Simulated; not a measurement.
Species: Md III. Configuration: [Rn] 5f11.5 6d1.5 (fractional occupations, a model configuration). All-electron calculation, non-relativistic Kohn-Sham, LDA (Slater exchange, Perdew-Wang correlation), spin-unpolarised, spherical densities, point nucleus; relativity is left out, which matters for an element this heavy. Program: a radial shooting solver on a logarithmic mesh with Libxc functionals.

Normalised radial functions P(r) = r R(r), r in bohr:

r	5d	6p
0.00268	0.0003	0.0066
0.004228	0.0012	0.0151
0.006724	0.0043	0.0336
0.01061	0.0148	0.0680
0.01687	0.0482	0.1219
0.02683	0.1390	0.1699
0.04234	0.3240	0.1325
0.06733	0.5433	-0.0688
0.1062	0.4248	-0.2390
0.169	-0.3540	0.0444
0.2666	-0.7569	0.3235
0.424	0.4464	-0.2587
0.6689	1.3815	-0.3352
1.064	0.7302	0.6449
1.679	0.1217	0.8701
2.67	0.0048	0.3456
4.212	0.0000	0.0443
6.699	0.0000	0.0010

5d: eigenvalue -168.57 eV, 2 radial nodes at r = 0.141, 0.372 bohr, <r> = 0.731 bohr, 90 % of the charge inside 1.06 bohr. 6p: eigenvalue -40.862 eV, 4 radial nodes at r = 0.0593, 0.162, 0.362, 0.795 bohr, <r> = 1.64 bohr, 90 % of the charge inside 2.36 bohr.

Timing: the run behind this needed 0.14 s of wall time on one thread (processor not recorded).
